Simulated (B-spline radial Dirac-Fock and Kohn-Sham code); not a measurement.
**Cross section and asymmetry of the 5d3/2 subshell of Cf²⁺**

System: the Cf²⁺ ion in the configuration [Rn] 5f10. The computed 5d3/2 threshold is 160.6 eV; without correlation, outer thresholds are uncertain by 1 to 2 eV. With an open shell the threshold is an average over the terms of the final ion.

The run's input, task.json:

```json
{"items": [{
  "Z": 98,
  "q": 2,
  "cfg": [[1, 0, 2], [2, 0, 2], [2, 1, 6], [3, 0, 2], [3, 1, 6], [3, 2, 10], [4, 0, 2], [4, 1, 6], [4, 2, 10], [4, 3, 14], [5, 0, 2], [5, 1, 6], [5, 2, 10], [5, 3, 10], [6, 0, 2], [6, 1, 6]],
  "A": 251,
  "rrms": 5.8435,
  "do": ["binding", "quiet", "photo", "scan"],
  "hv": [21.22, 40.81, 150, 297.0, 600, 673.0, 1520.0, 4000, 13400.0, 15000, 27000.0, 40000, 67700.0, 80000, 126000.0, 128000.0]
}]}
```

Run with: `python xray_run.py task.json out`

Method: a relativistic central-field model (Hartree-Slater potential of the initial state, Latter tail, multipole expansion of the photon field, Dirac-Fock thresholds). Computed with an atomic code on a B-spline grid. Interchannel coupling and autoionising resonances are not included, so magnitudes near threshold are approximate.

```
kinetic energy (eV)  σ (Mb)      β
                1.5    1.30  -0.61
                1.9    1.30  -0.58
                2.3    1.30  -0.55
                2.9    1.30  -0.50
                3.7    1.30  -0.43
                4.6    1.30  -0.36
                5.7    1.29  -0.26
                7.2    1.28  -0.15
                9.0    1.26  -0.02
               11.2    1.23   0.12
               14.0    1.18   0.29
               17.5    1.12   0.48
               21.9    1.03   0.68
               27.4   0.908   0.89
               34.2   0.766   1.11
               42.8   0.617   1.31
               53.5   0.474   1.49
               66.9   0.348   1.59
               83.7   0.246   1.56
              104.7   0.172   1.28
              130.9   0.124   0.67
              163.6  0.0984  -0.12
              204.6  0.0886  -0.70
              255.8  0.0878  -0.85
              319.9  0.0902  -0.69
              400.0  0.0909  -0.40
```

The cross section has a minimum of 0.088 Mb near 256 eV kinetic energy, a Cooper minimum, where a dipole matrix element changes sign; it needs a radial node in the bound orbital. Its largest value, 1.30 Mb, lies 4 eV above threshold. β ranges from -0.85 (at 255.8 eV) to 1.59.
